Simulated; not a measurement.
Species: neutral chlorine. Configuration: [Ne] 3s2 3p5 (the NIST ground configuration).

Method: non-relativistic Kohn-Sham, revTPSS, spin-polarised, spherical densities, point nucleus; open shells are filled with parallel spins first; meta-GGA in the generalised Kohn-Sham scheme; computed with a radial shooting solver on a logarithmic mesh with Libxc functionals.

Energy parts (hartree):
| part | energy |
|---|---|
| total | -460.00449 |
| kinetic | 459.41835 |
| electron-nucleus | -1094.29747 |
| Hartree | 202.88459 |
| exchange-correlation | -28.00997 |

Orbitals (lengths in bohr, moments of r in powers of bohr; <r^-3> diverges for s and p1/2; r(max) is where P^2 peaks):
1s up: occ. 1; eigenvalue (hartree) -101.0864; r(max) 0.05990; <r^4> 0.0003230
1s down: occ. 1; eigenvalue (hartree) -101.0808; r(max) 0.05990; <r^4> 0.0003229
2s up: occ. 1; eigenvalue (hartree) -9.30525; r(max) 0.3625; <r^4> 0.09988
2s down: occ. 1; eigenvalue (hartree) -9.30056; r(max) 0.3626; <r^4> 0.09965
2p up: occ. 3; eigenvalue (hartree) -7.05861; r(max) 0.3023; <r^-3> 100.3; <r^4> 0.09168
2p down: occ. 3; eigenvalue (hartree) -7.05068; r(max) 0.3025; <r^-3> 100.3; <r^4> 0.09140
3s up: occ. 1; eigenvalue (hartree) -0.78988; r(max) 1.287; <r^4> 12.91
3s down: occ. 1; eigenvalue (hartree) -0.74957; r(max) 1.287; <r^4> 13.31
3p up: occ. 3; eigenvalue (hartree) -0.33595; r(max) 1.419; <r^-3> 7.381; <r^4> 31.05
3p down: occ. 2; eigenvalue (hartree) -0.30007; r(max) 1.425; <r^-3> 7.200; <r^4> 34.36

The highest occupied level is 3p down at -8.165 eV. The electron density at the nucleus is 3225 e/bohr^3. The density falls to 0.001 e/bohr^3 at r = 3.89 bohr. Summed over all electrons, <r^2> = 27.65 bohr^2, which gives a Langevin (diamagnetic) susceptibility term of -21.9 x 10^-6 cm^3/mol. For comparison, the ionisation energy in NIST's Atomic Spectra Database is 12.968 eV (measured). In exact Kohn-Sham theory the highest level is minus the ionisation energy, but local and semilocal functionals leave it too shallow, through self-interaction and a potential that decays too fast; potentials with the right tail come closer. The spin density at the nucleus is 0.09464 e/bohr^3 (1s -0.05004, 2s 0.07379, 3s 0.07089), a Fermi contact field of 4.96 T.

Cost: the calculation behind this took 0.15 s on one thread (processor not recorded).
